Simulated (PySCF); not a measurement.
# C2H4Ga2O4

C2H4Ga2O4 is a molecule, neutral, singlet. The structure, one conformer, was relaxed in the gas phase by PBE0-D3(BJ)/def2-SVP. No frequency run checks that it is a minimum.

SMILES: C#[C][Ga]([OH])[O][Ga]([OH])[OH]

Coordinates in Å:
```
O1     -2.888    1.358   -1.396
Ga2    -1.330    1.138   -0.574
O3     -0.071    2.373   -0.753
O4     -1.039   -0.260    0.468
Ga5     0.436   -1.064    1.043
O6      0.325   -1.823    2.641
C7      2.023   -1.199    0.017
C8      3.030   -1.266   -0.664
H9     -3.508    0.639   -1.233
H10    -0.332    3.099   -1.329
H11    -0.534   -1.694    3.056
H12     3.924   -1.325   -1.260
```

Shieldings: GIAO PBE0/pcSseg-1. Shifts are against computed references at the same level: C TMS (σ 184.4 ppm), H TMS (σ 31.27 ppm). Core levels by delta-SCF with SCAN, pcX-2 on the ionised atom and pcseg-1 elsewhere, spin-free X2C; from the vacuum level, for chosen atoms.

Q: Give the NMR and core-level values of the distinct atoms.

A: 
```tsv
atoms	bonded to	σ (ppm)	δ (ppm)	core level (eV)
O1	1 Ga + 1 H	302.0	-	1s 538.13
Ga2	3 O	1487.9	-	-
O3	1 Ga + 1 H	303.1	-	1s 538.16
O4	2 Ga	254.3	-	1s 537.05
Ga5	1 C + 2 O	1476.6	-	-
O6	1 Ga + 1 H	276.3	-	1s 537.91
C7	1 C + 1 Ga	100.4	84.0	-
C8	1 C + 1 H	81.0	103.4	-
H9	1 O	29.74	1.53	-
H10	1 O	29.63	1.64	-
H11	1 O	29.39	1.88	-
H12	1 C	29.20	2.07	-
```

Values are those of this one static structure; atoms that internal rotation interchanges would show their mean in an NMR spectrum.

Core levels of C7 are left out, their hole states being strongly spin-contaminated.

Q: Which of O1, O3, O4, O6 holds its core electrons tightest, and by how much against the loosest?

A: O3 (bonded to 1 Ga + 1 H), by 1.11 eV over O4 (bonded to 2 Ga).

Q: By CAM-B3LYP/def2-SVPD (TDDFT singlets, Tamm-Dancoff triplets), where does absorption start?

A: The first singlet with intensity lies at 6.02 eV (f 0.014); what lies below it is dark. The lowest singlet lies at 5.56 eV (f 0.000), the strongest of the first 6 at 6.69 eV (f 0.072), the lowest triplet at 4.75 eV.

Shieldings and excitations lack spin-orbit coupling, which matters at and next to atoms heavier than Zn.

Cost: 3 timed runs behind this (inputs of 12 atoms) needed 52 s to 9.4 min of wall time each, on one thread of Arm Neoverse V2. Of these: PBE0/pcSseg-1 NMR shielding, 52 s; TDDFT CAM-B3LYP/def2-SVPD, 9.4 min. The times give a sense of scale, and aren't a controlled comparison. The hosts were shared, so the times are rough.
